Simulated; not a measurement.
Ideal-gas functions of `[Cl][Ga]1[O][SiH2]1` at 500 K and 1 bar, from a frequency run at PBE0-D4/def2-TZVP.

Molar mass 151.28 g/mol, point group Cs (symmetry number 1), electronic degeneracy 1, moments of inertia 34.254, 340.584, 368.913 u Å². Harmonic wavenumbers (cm⁻¹, unscaled): 95, 103, 307, 376, 410, 476, 649, 779, 924, 999, 2213, 2226.

Use S(trans) = R[1.5 ln M + 2.5 ln T − 1.1517]; rotational temperatures θ = 24.2544 K / I; S(rot) = R[ln(√π/σ · √(T³/θAθBθC)) + 1.5]; for each mode x = 1.438777 ν̃/T, S = R[x/(eˣ − 1) − ln(1 − e⁻ˣ)] and H = RT x/(eˣ − 1); 1 cm⁻¹ = 0.0119627 kJ/mol; R = 8.31446 J/(mol·K).

Q: By hand: the entropy, in J/(mol·K).

A: Translation 182.2. Rotation: θ = 0.7081, 0.0712, 0.0657 K, giving 118.5. Vibration, mode by mode: 19.12, 18.46, 9.61, 8.05, 7.41, 6.32, 4.23, 3.15, 2.27, 1.91, 0.11, 0.10, in all 80.7. Electronic 0.0. Sum 381.4 J/(mol·K).

Q: By hand: H − E and G − E in kJ/mol, counted from the electronic energy.

A: Zero-point energy ½ × 9557 × 0.0119627 = 57.2; thermal vibration 20.4; translation, rotation and pV give 4 RT = 16.6. H − E = 94.2 kJ/mol, and G − E = 94.2 − 500 × 381.4/1000 = -96.5 kJ/mol.

Vibration gives 21 % of the entropy, 37.6 J/(mol·K) of it from the modes under 150 cm⁻¹: soft modes count most, and the harmonic formula is weakest for them.

Wall-clock times of runs on this molecule (6 atoms): PBE0-D4/def2-TZVP relaxation, 29 s; PBE0-D4/def2-TZVP vibrational analysis, 2 min. They ran on 2 threads of Arm Neoverse V1. The hosts were shared with other jobs. The program was a development build.
